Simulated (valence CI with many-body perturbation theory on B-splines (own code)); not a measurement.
**Forbidden lines of At⁴⁴⁺**

Computed by valence CI with perturbative core correlation (CI+MBPT): five valence electrons over a frozen Dirac-Fock core [Kr], radial functions for each j: 7 s, 7 p, 8 d, 6 f, 4 g, 1 h, with the one-electron correlation potential Σ1 (screened to all orders), the two-electron term Σ2, the three-electron term Σ3, Breit, model QED; selected single and double excitations, second order for the rest, scaled by the run's own slope (own B-spline code, finite nucleus).

No measured spectrum was set against this ion. As an estimate, large intervals hold to a few tenths of a per cent, small ones and those within an open d or f shell to about a per cent. The list stops below the first excitations out of the core.

Lines 51 to 100 of 120 in falling wavelength, among levels below 1294800 cm⁻¹, chosen from the decays that carry over 1 % of a level's rate. Wavelengths and rates use the calculated energies. Electric multipoles are in the length gauge, E1 and E2 with the static RPA response of the core. Weak lines are less certain than strong ones. Lines between different terms over intervals too small for the method are left out, as are lines whose strength nearly cancels. The highest levels of a list are the least certain.

Levels are named by their leading jj configuration (3d3/2^4 stands for four electrons in 3d with j = 3/2), which in mixed levels can hold well under half, so a name can repeat and another be missing. Letters in brackets count levels of one name in rising energy.

```tsv
λ vac (nm)	Upper	Lower	Type	A (s⁻¹)	Branch %
33.50	(4d3/2^2 4d5/2^3) J=5/2 [c]	(4d3/2^3 4d5/2^2) J=7/2 [b]	M1	2.11e+05	29.6
33.37	(4d3/2 4d5/2^4) J=5/2 [a]	(4d3/2^2 4d5/2^3) J=7/2 [a]	M1	2.61e+05	16.0
33.29	(4d3/2 4d5/2^4) J=9/2	(4d3/2^2 4d5/2^3) J=7/2 [b]	M1	1.07e+05	13.5
33.22	(4d3/2^2 4d5/2^3) J=1/2 [a]	(4d3/2^3 4d5/2^2) J=3/2 [a]	M1	5.00e+05	66.4
33.22	(4d3/2^2 4d5/2^3) J=13/2	(4d3/2^3 4d5/2^2) J=11/2	M1	8.14e+04	99.7
33.03	(4d3/2^3 4d5/2^2) J=3/2 [a]	(4d3/2^4 4d5/2) J=5/2	M1	5.44e+05	100.0
33.03	(4d3/2^2 4d5/2^3) J=3/2 [b]	(4d3/2^3 4d5/2^2) J=1/2	M1	4.00e+04	14.3
32.49	(4d3/2 4d5/2^4) J=9/2	(4d3/2^2 4d5/2^3) J=9/2 [b]	M1	3.27e+05	41.0
32.46	(4d3/2 4d5/2^4) J=3/2 [a]	(4d3/2^2 4d5/2^3) J=5/2 [b]	M1	1.60e+05	11.5
32.34	(4d3/2^2 4d5/2^3) J=3/2 [a]	(4d3/2^3 4d5/2^2) J=3/2 [a]	M1	4.93e+05	47.6
32.33	(4d3/2^2 4d5/2^3) J=7/2 [b]	(4d3/2^3 4d5/2^2) J=5/2 [b]	M1	1.11e+04	5.4
32.27	(4d3/2 4d5/2^4) J=5/2 [b]	(4d3/2^2 4d5/2^3) J=3/2 [b]	M1	1.93e+05	21.8
32.12	(4d3/2 4d5/2^4) J=3/2 [a]	(4d3/2^2 4d5/2^3) J=3/2 [a]	M1	5.62e+05	40.3
32.12	(4d3/2 4d5/2^4) J=5/2 [b]	(4d3/2^2 4d5/2^3) J=5/2 [c]	M1	4.08e+04	4.6
32.00	(4d3/2^2 4d5/2^3) J=5/2 [b]	(4d3/2^3 4d5/2^2) J=3/2 [a]	M1	8.22e+04	14.3
31.80	(4d3/2^2 4d5/2^3) J=5/2 [c]	(4d3/2^3 4d5/2^2) J=5/2 [b]	M1	1.82e+04	2.5
31.75	(4d3/2^2 4d5/2^3) J=9/2 [b]	(4d3/2^3 4d5/2^2) J=9/2	M1	3.83e+05	56.6
31.65	(4d3/2^2 4d5/2^3) J=3/2 [b]	(4d3/2^3 4d5/2^2) J=5/2 [b]	M1	1.44e+05	51.5
31.60	(4d3/2 4d5/2^4) J=11/2	(4d3/2^2 4d5/2^3) J=13/2	M1	1.23e+05	13.9
31.59	(4d3/2 4d5/2^4) J=5/2 [b]	(4d3/2^2 4d5/2^3) J=7/2 [b]	M1	1.35e+04	1.5
31.41	(4d3/2^2 4d5/2^3) J=5/2 [b]	(4d3/2^3 4d5/2^2) J=7/2 [a]	M1	1.92e+05	33.2
31.30	(4d3/2 4d5/2^4) J=3/2 [a]	(4d3/2^2 4d5/2^3) J=1/2 [a]	M1	4.06e+05	29.1
31.03	(4d3/2^2 4d5/2^3) J=7/2 [b]	(4d3/2^3 4d5/2^2) J=9/2	M1	1.13e+05	54.8
30.92	(4d3/2 4d5/2^4) J=7/2 [a]	(4d3/2^2 4d5/2^3) J=9/2 [a]	M1	3.71e+05	33.1
30.89	(4d3/2^3 4d5/2^2) J=9/2	(4d3/2^4 4d5/2) J=5/2	E2	1.59e+02	42.4
30.74	(4d3/2^2 4d5/2^3) J=1/2 [b]	(4d3/2^3 4d5/2^2) J=1/2	M1	2.39e+05	45.2
30.68	(4d3/2^2 4d5/2^3) J=7/2 [c]	(4d3/2^3 4d5/2^2) J=7/2 [b]	M1	1.46e+05	39.8
30.64	(4d3/2^2 4d5/2^3) J=7/2 [a]	(4d3/2^3 4d5/2^2) J=5/2 [a]	M1	1.49e+05	24.7
30.08	(4d3/2^2 4d5/2^3) J=9/2 [b]	(4d3/2^3 4d5/2^2) J=11/2	M1	1.27e+05	18.7
30.00	(4d3/2 4d5/2^4) J=5/2 [a]	(4d3/2^2 4d5/2^3) J=5/2 [a]	M1	1.24e+06	75.8
29.97	(4d3/2 4d5/2^4) J=11/2	(4d3/2^2 4d5/2^3) J=9/2 [a]	M1	1.59e+05	18.0
29.86	(4d3/2 4d5/2^4) J=7/2 [a]	(4d3/2^2 4d5/2^3) J=7/2 [a]	M1	3.17e+05	28.3
29.69	(4d3/2^3 4d5/2^2) J=5/2 [b]	(4d3/2^4 4d5/2) J=5/2	M1	7.05e+03	57.4
29.69	(4d3/2^3 4d5/2^2) J=5/2 [b]	(4d3/2^4 4d5/2) J=5/2	E2	7.85e+02	6.4
29.48	(4d3/2 4d5/2^4) J=11/2	(4d3/2^2 4d5/2^3) J=11/2	M1	5.10e+05	57.8
29.25	(4d3/2^2 4d5/2^3) J=9/2 [b]	(4d3/2^3 4d5/2^2) J=7/2 [a]	M1	1.05e+05	15.4
29.24	(4d3/2^2 4d5/2^3) J=7/2 [c]	(4d3/2^3 4d5/2^2) J=5/2 [b]	M1	6.70e+04	18.3
29.07	(4d3/2^2 4d5/2^3) J=3/2 [c]	(4d3/2^3 4d5/2^2) J=3/2 [b]	M1	9.34e+04	44.3
28.79	(4d3/2 4d5/2^4) J=5/2 [b]	(4d3/2^2 4d5/2^3) J=5/2 [b]	M1	2.56e+05	28.9
28.69	(4d3/2^2 4d5/2^3) J=5/2 [c]	(4d3/2^3 4d5/2^2) J=3/2 [a]	M1	1.10e+05	15.4
28.63	(4d3/2^2 4d5/2^3) J=7/2 [b]	(4d3/2^3 4d5/2^2) J=7/2 [a]	M1	8.11e+03	3.9
28.57	(4d3/2^3 4d5/2^2) J=1/2	(4d3/2^4 4d5/2) J=5/2	E2	5.25e+02	19.7
28.57	(4d3/2^2 4d5/2^3) J=3/2 [b]	(4d3/2^3 4d5/2^2) J=3/2 [a]	M1	7.66e+04	27.4
28.52	(4d3/2 4d5/2^4) J=5/2 [b]	(4d3/2^2 4d5/2^3) J=3/2 [a]	M1	7.94e+04	9.0
28.34	(4d3/2^3 4d5/2^2) J=7/2 [b]	(4d3/2^4 4d5/2) J=5/2	M1	1.20e+04	96.8
28.21	(4d3/2^2 4d5/2^3) J=5/2 [c]	(4d3/2^3 4d5/2^2) J=7/2 [a]	M1	2.36e+05	33.1
28.17	(4d3/2^2 4d5/2^3) J=7/2 [c]	(4d3/2^3 4d5/2^2) J=9/2	M1	1.45e+05	39.7
28.06	(4d3/2 4d5/2^4) J=9/2	(4d3/2^2 4d5/2^3) J=9/2 [a]	M1	1.16e+04	1.5
27.97	(4d3/2^2 4d5/2^3) J=9/2 [c]	(4d3/2^3 4d5/2^2) J=7/2 [b]	M1	1.54e+05	76.5
27.80	(4d3/2^2 4d5/2^3) J=3/2 [a]	(4d3/2^3 4d5/2^2) J=5/2 [a]	M1	2.92e+05	28.2
```

Cost: the calculation behind this took 8.6 min of wall time on one thread of Intel Xeon at 2.3 GHz. The host was shared with other jobs.
